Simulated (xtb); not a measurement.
xtb input (GFN2-xTB):

```bash
xtb mol.xyz --gfn 2 --sp --chrg -1 --uhf 0
```
mol.xyz:
```
4

Ge     0.12479530    -0.15344757     0.38922737
F     -1.03543107     1.26251534     0.24928679
F      1.34647377     0.50266349    -0.81396818
F     -0.75475931    -1.21958748    -0.81923815
```

End of the output:

```
         :::::::::::::::::::::::::::::::::::::::::::::::::::::
         ::                     SUMMARY                     ::
         :::::::::::::::::::::::::::::::::::::::::::::::::::::
         :: total energy             -16.561334907344 Eh    ::
         :: gradient norm              0.057351144982 Eh/a0 ::
         :: HOMO-LUMO gap              7.470392246189 eV    ::
         ::.................................................::
         :: SCC energy               -16.565130008717 Eh    ::
         :: -> isotropic ES            0.177852365667 Eh    ::
         :: -> anisotropic ES         -0.005603475964 Eh    ::
         :: -> anisotropic XC         -0.001451681042 Eh    ::
         :: -> dispersion             -0.001780376870 Eh    ::
         :: repulsion energy           0.003795101374 Eh    ::
         :: add. restraining           0.000000000000 Eh    ::
         :: total charge              -1.000000000000 e     ::
         :::::::::::::::::::::::::::::::::::::::::::::::::::::

           -------------------------------------------------
          |                Property Printout                |
           -------------------------------------------------

    * Orbital Energies and Occupations

         #    Occupation            Energy/Eh            Energy/eV
      -------------------------------------------------------------
         1        2.0000           -0.5389553             -14.6657
         2        2.0000           -0.5361551             -14.5895
         3        2.0000           -0.5361550             -14.5895
         4        2.0000           -0.3546883              -9.6516
         5        2.0000           -0.2575134              -7.0073
         6        2.0000           -0.2575134              -7.0073
         7        2.0000           -0.2510977              -6.8327
         8        2.0000           -0.2440979              -6.6422
         9        2.0000           -0.2440979              -6.6422
        10        2.0000           -0.2356954              -6.4136
        11        2.0000           -0.2340278              -6.3682
        12        2.0000           -0.2340278              -6.3682
        13        2.0000           -0.1840478              -5.0082 (HOMO)
        14                          0.0904841               2.4622 (LUMO)
Note: The following floating-point exceptions are signalling: IEEE_DENORMAL
normal termination of xtb
        15                          0.0904841               2.4622
        16                          0.2619376               7.1277
        17                          0.3132326               8.5235
        18                          0.3249686               8.8428
        19                          0.3249686               8.8428
        20                          0.9340183              25.4159
        21                          0.9340183              25.4159
      -------------------------------------------------------------
                  HL-Gap            0.2745319 Eh            7.4704 eV
             Fermi-level           -0.0467818 Eh           -1.2730 eV

     #   Z          covCN         q      C6AA      α(0)
     1  32 Ge       2.124     0.371   242.603    32.346
     2   9 F        0.708    -0.457    14.275     4.461
     3   9 F        0.708    -0.457    14.275     4.461
     4   9 F        0.708    -0.457    14.275     4.461

 Mol. C6AA /au·bohr⁶  :        679.798500
 Mol. C8AA /au·bohr⁸  :      36798.462840
 Mol. α(0) /au        :         45.730430

Wiberg/Mayer (AO) data.
largest (>0.10) Wiberg bond orders for each atom

 ---------------------------------------------------------------------------
     #   Z sym  total        # sym  WBO       # sym  WBO       # sym  WBO
 ---------------------------------------------------------------------------
     1  32 Ge   2.780 --     4 F    0.927     3 F    0.927     2 F    0.927
     2   9 F    0.960 --     1 Ge   0.927
     3   9 F    0.960 --     1 Ge   0.927
     4   9 F    0.960 --     1 Ge   0.927
 ---------------------------------------------------------------------------

Topologies differ in total number of bonds
Writing topology from bond orders to xtbtopo.mol

molecular dipole:
                 x           y           z       tot (Debye)
 q only:        0.471      -0.579       1.469
   full:        0.386      -0.474       1.203       3.430
molecular quadrupole (traceless):
                xx          xy          yy          xz          yz          zz
 q only:       -1.874      -0.748      -1.563       1.898      -2.334       3.437
  q+dip:       -1.761      -0.703      -1.468       1.783      -2.192       3.229
   full:       -1.458      -0.582      -1.216       1.476      -1.815       2.673

           -------------------------------------------------
          | TOTAL ENERGY              -16.561334907344 Eh   |
          | GRADIENT NORM               0.057351144982 Eh/α |
          | HOMO-LUMO GAP               7.470392246189 eV   |
           -------------------------------------------------

------------------------------------------------------------------------
------------------------------------------------------------------------
 total:
 SCF:
```
